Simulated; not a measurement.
Am+, 94 electrons, occupied as [Rn] 5f7 7s1 (the NIST ground configuration). Method: non-relativistic Kohn-Sham, exchange-only B88, spin-polarised, spherical densities, point nucleus; open shells are filled with parallel spins first (spin-orbit coupling, left out, can overturn this in heavy ions); relativity is left out, which matters for an element this heavy; computed with a radial shooting solver on a logarithmic mesh with Libxc functionals.

Unscreened Slater integrals over Kohn-Sham orbitals (hartree). They are taken over the spin-up orbitals.

\begin{tabular}{lr}
integral & value \\ \hline
F0(7s,7s) & 0.20758 \\
F0(7s,5f) & 0.26508 \\
G3(7s,5f) & 0.010575 \\
F0(7s,6p) & 0.25612 \\
G1(7s,6p) & 0.017496 \\
F0(7s,6s) & 0.25915 \\
G0(7s,6s) & 0.0099611 \\
F0(5f,5f) & 0.76575 \\
F2(5f,5f) & 0.37977 \\
F4(5f,5f) & 0.24753 \\
F6(5f,5f) & 0.18156 \\
F0(5f,6p) & 0.56808 \\
F2(5f,6p) & 0.23636 \\
G2(5f,6p) & 0.14061 \\
G4(5f,6p) & 0.10561 \\
F0(5f,6s) & 0.62059 \\
G3(5f,6s) & 0.15299 \\
F0(6p,6p) & 0.49119 \\
F2(6p,6p) & 0.26803 \\
F0(6p,6s) & 0.51968 \\
G1(6p,6s) & 0.35582 \\
F0(6s,6s) & 0.55515 \\
\end{tabular}

Derived for the open shells (J is the average intra-shell exchange parameter used in DFT+U). 5f: F4/F2 = 0.652, F6/F2 = 0.478, J = (286 F2 + 195 F4 + 250 F6)/6435 = 0.03143 hartree.

The run behind this took 0.29 s of wall time on one thread (processor not recorded).
